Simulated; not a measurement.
Compare A (`CC1CCC(=O)O1`) with its isomer B (`COC(=O)C1CC1`).

Gas-phase electronic energies from the program, PBE0-D4/def2-TZVP geometries. CCSD(T)/CBS is the MP2 limit (def2-TZVPP, def2-QZVPP) plus CCSD(T) − MP2 in def2-TZVPP, frozen cores. DFT in def2-TZVPP. B3LYP here is the variant with VWN-RPA as its local correlation; programs differ in this. Each species was taken in one conformer, which may not be the lowest.

A:

```xyz
15

C     0.608   -1.228    1.183
C     0.584    0.205    0.703
C     0.709    0.357   -0.816
C    -0.740    0.384   -1.267
C    -1.485    0.891   -0.051
O    -2.601    1.307    0.012
O    -0.682    0.802    1.031
H     0.372   -1.278    2.247
H     1.599   -1.660    1.027
H    -0.122   -1.837    0.643
H     1.339    0.789    1.232
H     1.200    1.302   -1.059
H     1.295   -0.449   -1.258
H    -0.946    1.025   -2.124
H    -1.130   -0.610   -1.503
```

B:

```xyz
15

C     2.360   -0.334   -0.698
O     0.965   -0.332   -0.426
C     0.539    0.663    0.371
O     1.275    1.498    0.828
C    -0.916    0.609    0.615
C    -1.854    0.136   -0.467
C    -1.623   -0.718    0.724
H     2.537   -1.192   -1.343
H     2.932   -0.428    0.226
H     2.656    0.588   -1.200
H    -1.252    1.412    1.256
H    -1.406   -0.170   -1.402
H    -2.795    0.665   -0.554
H    -1.017   -1.605    0.597
H    -2.402   -0.790    1.472
```

(1) Which is lower in electronic energy at CCSD(T)/CBS, and by how much? (An estimate is asked.)

(2) Give E(B) − E(A) in kcal/mol with CCSD/def2-TZVPP, B2PLYP, CCSD(T)/def2-SVP, ωB97M-V, PBE0-D4, B3LYP, HF/def2-TZVPP. (Best estimate.)

(3) Does the order hold for the free energy at 298.15 K (harmonic terms from PBE0-D4)? (Best estimate.)

Largest T1 diagnostic: 0.013.

## Answers

(1) The calculation gave: A, by 25.5 kcal/mol.

(2) The calculation gave: CCSD/def2-TZVPP 25.2, B2PLYP 23.8, CCSD(T)/def2-SVP 23.7, ωB97M-V 24.7, PBE0-D4 25.0, B3LYP 22.8, HF/def2-TZVPP 23.8. None reverses the order clearly.

(3) Computed: Yes: G(B) − G(A) = +23.8 kcal/mol, for one conformer each.

From PBE to PBE0 (25 % exact exchange), in def2-TZVPP and without D4, E(B) − E(A) moves by +1.0 kcal/mol. In def2-TZVPP, CCSD(T) changes the Hartree–Fock value by +1.5 kcal/mol (the triples alone add +0.1 kcal/mol) and MP2 changes it by +0.8 kcal/mol.

Wall times of runs on species here (15 atoms): PBE0-D4/def2-TZVPP single point (2 runs), 2.5 to 2.9 s each on 2 to 8 threads, plus one NVIDIA H100 GPU for one of the runs; wB97M-V/def2-TZVPP single point (2 runs), 3.8 to 11 s each on 2 to 8 threads, plus one NVIDIA H100 GPU for one of the runs; PBE0-D4/def2-TZVP relaxation (2 runs), 26 to 35 s each on 2 to 8 threads, plus one NVIDIA H100 GPU for one of the runs; CCSD(T)/def2-TZVPP single point (2 runs), 9.5 s to 8.8 min each on 2 to 8 threads, plus one NVIDIA H100 GPU for one of the runs. They ran on AMD EPYC 7R13 or Arm Neoverse V1. The hosts and some GPUs were shared, so the times are rough. The program was a development build.
